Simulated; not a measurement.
Species: Ru+. Configuration: [Kr] 4d7. Method: scalar-relativistic Kohn-Sham, PBE, spin-unpolarised, spherical densities, finite nucleus; Fermi nuclear charge, rms radius 4.4809 fm; computed with a radial shooting solver on a logarithmic mesh with Libxc functionals.

Unscreened Slater integrals over Kohn-Sham orbitals (cm^-1).

\begin{tabular}{lr}
integral & value \\ \hline
F0(4d,4d) & 122240 \\
F2(4d,4d) & 59552 \\
F4(4d,4d) & 38398 \\
F0(4d,4p) & 142400 \\
F2(4d,4p) & 67614 \\
G1(4d,4p) & 83581 \\
G3(4d,4p) & 50633 \\
F0(4d,4s) & 146980 \\
G2(4d,4s) & 59570 \\
F0(4d,3d) & 169060 \\
F2(4d,3d) & 29066 \\
F4(4d,3d) & 12345 \\
G0(4d,3d) & 9027.0 \\
G2(4d,3d) & 10237 \\
G4(4d,3d) & 7727.2 \\
F0(4p,4p) & 175060 \\
F2(4p,4p) & 91728 \\
F0(4p,4s) & 183540 \\
G1(4p,4s) & 124260 \\
F0(4p,3d) & 227420 \\
F2(4p,3d) & 52548 \\
G1(4p,3d) & 16663 \\
G3(4p,3d) & 16157 \\
F0(4s,4s) & 193530 \\
F0(4s,3d) & 247010 \\
G2(4s,3d) & 20000 \\
F0(3d,3d) & 520020 \\
F2(3d,3d) & 257340 \\
F4(3d,3d) & 163770 \\
\end{tabular}

Derived for the open shells (J is the average intra-shell exchange parameter used in DFT+U). 4d: Racah B = F2/49 - 5 F4/441 = 780.0 cm^-1, C = 35 F4/441 = 3047 cm^-1, C/B = 3.91, F4/F2 = 0.645, J = (F2 + F4)/14 = 6996 cm^-1.

The calculation behind this took 0.13 s of wall time on one thread (processor not recorded).
